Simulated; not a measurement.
Born–Oppenheimer molecular dynamics of C₂H₇BSSi (12 atoms, charge 0, multiplicity 1). It goes on from the last frame of an earlier run, with new velocities.

All numbers below come from an electronic-structure code, RKS PBE0-D4/STO-3G.

```
ensemble        : NVT, Langevin thermostat
time step       : 0.25 fs
steps asked     : 250
set temperature : 700 K
friction        : 0.01 /fs
seed            : 483056
```

First frame:

```xyz
12
Properties=species:S:1:pos:R:3
B -0.569 1.959 -0.223
Si 0.050 0.144 -0.245
C 0.855 -0.611 1.275
C -0.899 -1.085 -1.223
S 0.579 -0.534 -2.150
H -0.423 2.628 0.785
H -1.192 2.430 -1.139
H 0.120 -1.021 1.950
H 1.460 0.080 1.806
H 1.456 -1.472 0.988
H -0.985 -2.086 -0.950
H -1.836 -0.686 -1.600
```

Question: What does the run give?

Answer: All steps were run.

| Property | Result |
| --- | --- |
| steps done | 250 |
| time covered | 62.5 fs |
| mean temperature over the second half | 463 K |
| spread of the potential energy over the second half | 9.0 meV per atom |
| mean potential energy of the second half above the start | 23.5 meV per atom |

The mean temperature of the second half is 34 % below the set value. A run of 0.062 ps of so small a system gives no equilibrium averages. Limits of this set-up: minimal basis.

Question: What happens to the structure?

Answer: The same pairs are bonded in the first frame and the last. Pairs count as bonded within 1.25 times the sum of covalent radii (0.12 Å more for H–H). Another seed would give other details.

Question: How do temperature and energy run in time?

Answer: 
```json
{"time (fs)": "0.0", "T (K)": "642", "potential energy less start (eV)": "0.000"}
{"time (fs)": "2.0", "T (K)": "549", "potential energy less start (eV)": "0.172"}
{"time (fs)": "4.0", "T (K)": "547", "potential energy less start (eV)": "0.178"}
{"time (fs)": "6.0", "T (K)": "366", "potential energy less start (eV)": "0.384"}
{"time (fs)": "8.0", "T (K)": "379", "potential energy less start (eV)": "0.324"}
{"time (fs)": "10.0", "T (K)": "376", "potential energy less start (eV)": "0.336"}
{"time (fs)": "12.0", "T (K)": "272", "potential energy less start (eV)": "0.524"}
{"time (fs)": "14.0", "T (K)": "341", "potential energy less start (eV)": "0.449"}
{"time (fs)": "16.0", "T (K)": "372", "potential energy less start (eV)": "0.367"}
{"time (fs)": "18.0", "T (K)": "428", "potential energy less start (eV)": "0.329"}
{"time (fs)": "20.0", "T (K)": "561", "potential energy less start (eV)": "0.133"}
{"time (fs)": "22.0", "T (K)": "477", "potential energy less start (eV)": "0.237"}
{"time (fs)": "24.0", "T (K)": "413", "potential energy less start (eV)": "0.466"}
{"time (fs)": "26.0", "T (K)": "484", "potential energy less start (eV)": "0.300"}
{"time (fs)": "28.0", "T (K)": "485", "potential energy less start (eV)": "0.336"}
{"time (fs)": "30.0", "T (K)": "521", "potential energy less start (eV)": "0.328"}
{"time (fs)": "32.0", "T (K)": "522", "potential energy less start (eV)": "0.288"}
{"time (fs)": "34.0", "T (K)": "438", "potential energy less start (eV)": "0.472"}
{"time (fs)": "36.0", "T (K)": "544", "potential energy less start (eV)": "0.281"}
{"time (fs)": "38.0", "T (K)": "579", "potential energy less start (eV)": "0.246"}
{"time (fs)": "40.0", "T (K)": "573", "potential energy less start (eV)": "0.301"}
{"time (fs)": "42.0", "T (K)": "473", "potential energy less start (eV)": "0.335"}
{"time (fs)": "44.0", "T (K)": "398", "potential energy less start (eV)": "0.351"}
{"time (fs)": "46.0", "T (K)": "456", "potential energy less start (eV)": "0.345"}
{"time (fs)": "48.0", "T (K)": "377", "potential energy less start (eV)": "0.337"}
{"time (fs)": "50.0", "T (K)": "558", "potential energy less start (eV)": "0.055"}
{"time (fs)": "52.0", "T (K)": "468", "potential energy less start (eV)": "0.184"}
{"time (fs)": "54.0", "T (K)": "499", "potential energy less start (eV)": "0.108"}
{"time (fs)": "56.0", "T (K)": "424", "potential energy less start (eV)": "0.182"}
{"time (fs)": "58.0", "T (K)": "323", "potential energy less start (eV)": "0.362"}
{"time (fs)": "60.0", "T (K)": "421", "potential energy less start (eV)": "0.223"}
{"time (fs)": "62.0", "T (K)": "300", "potential energy less start (eV)": "0.485"}
```

Run time: 3.1 min on 1 thread of AMD EPYC 9R45 96-Core Processor (Zen 5) (shared host), peak memory 0.12 GiB.
